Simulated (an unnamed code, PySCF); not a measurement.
Al(H)(OH)2(MeCN) (C₂H₆AlNO₂), SMILES N#CC.[AlH]([OH])[OH] (of its parts, which are bonded in the computed structure), neutral, multiplicity 1. Atoms are numbered in the order given.

```xyz
12

Al    -0.2326     0.3194    -1.2866
H     -1.2224    -0.6858    -2.0290
O      1.4747     0.2113    -1.5589
H      1.8143    -0.0135    -2.4261
O     -0.9060     1.8730    -0.9536
H     -0.3363     2.6064    -0.7168
C     -0.3624    -1.6202     2.9329
C     -0.2891    -0.9994     1.6292
N     -0.2307    -0.5053     0.5920
H     -0.7212    -0.8900     3.6723
H      0.6338    -1.9777     3.2303
H     -1.0573    -2.4715     2.8993
```

Geometry: PBE0-D3(BJ)/def2-SVP. The structure was generated by enumeration; whether it is a known compound was not checked. One conformer was computed; it need not be the lowest.

Two levels are set side by side: PBE-D3(BJ)/def2-SVP (unnamed code) and PBE0-D3(BJ)/def2-SVP (unnamed code). Each level has its own optimised geometry; the coordinates shown are those of the second. Frequencies come from the Hessian of PySCF at each geometry. Differences are taken from unrounded values.

```csv
quantity,PBE0-D3(BJ),PBE-D3(BJ),PBE-D3(BJ) minus PBE0-D3(BJ)
mean bond length (Å),1.356,1.366,0.010
bond Al1–O3 (Å),1.732,1.749,0.017
bond Al1–O5 (Å),1.726,1.742,0.017
bond Al1–N9 (Å),2.052,2.054,0.003
bond C7–C8 (Å),1.446,1.449,0.004
bond C8–N9 (Å),1.150,1.164,0.014
bond Al1–H2 (Å),1.594,1.604,0.010
bond O3–H4 (Å),0.958,0.970,0.012
bond O5–H6 (Å),0.958,0.970,0.012
bond C7–H10 (Å),1.099,1.108,0.009
bond C7–H11 (Å),1.099,1.108,0.009
bond C7–H12 (Å),1.099,1.108,0.009
highest harmonic wavenumber (cm⁻¹),3982,3804,-177
mean harmonic wavenumber (cm⁻¹),1188,1148,-40
zero-point energy (kcal/mol),50.96,49.24,-1.72
```

Exact exchange shortens and stiffens bonds; PBE has none. Differences between two approximate levels are no errors against the true value.
